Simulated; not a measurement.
Reactions of C$_{2}$H$_{9}$BSSi (`BC[SiH2]SC`).

Computed with an electronic-structure code on PBE0-D4/def2-TZVP structures; ΔE is electronic, products minus reactants. CCSD(T)/CBS adds triple-zeta CCSD(T) − MP2 to the extrapolated MP2 energy (def2 sets, frozen cores). This one scheme is used for every species, atoms too. For atomizations the MP2-based limit and the directly extrapolated one differ by several kJ/mol either way, and by 10 to 25 for some Ge, Se and Sn compounds, so smaller differences from it don't rank the levels. Open shells (•) are unrestricted, without spin–orbit coupling. Spin–orbit coupling would lower the free atoms: a little for B, C, S, Si. One conformer a species, not always the lowest. Close contacts that the SMILES don't draw, and that count in the energies: S···B 2.10 Å in `BC[SiH2]SC`.

Question: Order these by ΔE at CCSD(T)/CBS, lowest first. (Estimate.)
A. `BC[SiH2]SC` → `CB[SiH2]SC`
B. `BC[SiH2]SC` → `CB(S)C[SiH3]`
C. `BC[SiH2]SC` → B• + 2 C• + 9 H• + S• + Si•
D. `BC[SiH2]SC` + `OCC[SiH2]S` → `CS[SiH2][SiH2]S` + `BCCCO`
E. `BC[SiH2]SC` + `BO` → `BO[SiH2]SC` + `BC`
F. `BC[SiH2]SC` + `F[SiH2]S[SiH3]` → `CS[SiH2][SiH3]` + `BCS[SiH2]F`
G. `BC[SiH2]SC` → `BC(C)[SiH2]S`

Answer: B (-93.5 kJ/mol), E (-72.4 kJ/mol), G (+2.1 kJ/mol), A (+32.4 kJ/mol), D (+61.4 kJ/mol), F (+133.3 kJ/mol), C (+4923.5 kJ/mol).

Largest T1 diagnostic: 0.014, for B•.

Wall-clock times of runs on species here (5 to 14 atoms): PBE0-D4/def2-TZVP relaxation (13 runs), 3.9 s to 2.5 min each; PBE0-D4/def2-TZVP vibrational analysis (8 runs), 13 s to 8.5 min each. They ran on 2 to 4 threads of various Arm Neoverse and Intel Xeon processors (where recorded). Some hosts were shared with other jobs. The program was a development build.
